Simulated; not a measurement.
The structure below was handed to an optimiser as a first guess. [BH2(OH)2]−, start shape: trigonal monopyramidal, second arrangement of the ligands; pre-relaxed with B3LYP (VWN5)-D3(BJ)/def2-TZVPD. The geometry shown is the pre-relaxed one.

```xyz
7

B     -0.1639     0.0000    -0.3573
O     -0.2394     0.0000     1.1517
H     -1.1619     0.0000     1.4179
O      1.2828     0.0000    -0.7002
H      1.7517     0.0000     0.1398
H     -0.7346     1.0173    -0.8260
H     -0.7346    -1.0173    -0.8260
```
Charge -1, spin multiplicity 1.

Problem. Where does a relaxation with frozen-core MP2/def2-TZVPD, restricted take it?

Solution. After 5 energy evaluations the energy has fallen by 0.26 kJ/mol and the intended bonds are there, in a shape that is tetrahedral. The end point (Cs): saddle of order 1 or more (318i, 37i cm⁻¹; values under 40i may be noise). The lowest imaginary mode moves mainly H5, H3. The symmetry of the start probably held the run here.
Followed downhill from there, the structure relaxes by a further 6.20 kJ/mol and now the bonds are those of the previous point, in a shape that is tetrahedral (now against before: another conformation, H–O–B–O torsions 50/133° against 0/180°). The end point (C1): minimum.

Final geometry:
```xyz
7

B     -0.1766    -0.0974    -0.3341
O     -0.4075    -0.2834     1.1548
H     -1.0273     0.4030     1.4188
O      1.2889    -0.1460    -0.6096
H      1.6938     0.4639     0.0186
H     -0.6798     1.0094    -0.6541
H     -0.6916    -1.0074    -0.9946
```

Another start of this set ends 6.99 kJ/mol lower at this level (tetrahedral; that end against this one: another conformation, H–O–B–O torsions 61° against 50/133°; C2). Bonds are judged by distance (1.2 times the sum of covalent radii, 1.32 for bridging hydrogen, 1.5 where pieces are held stiffly; atoms across a flat four-ring of two O, N, S or halogen bridges, and doubly bridged s-block atoms, are not joined).
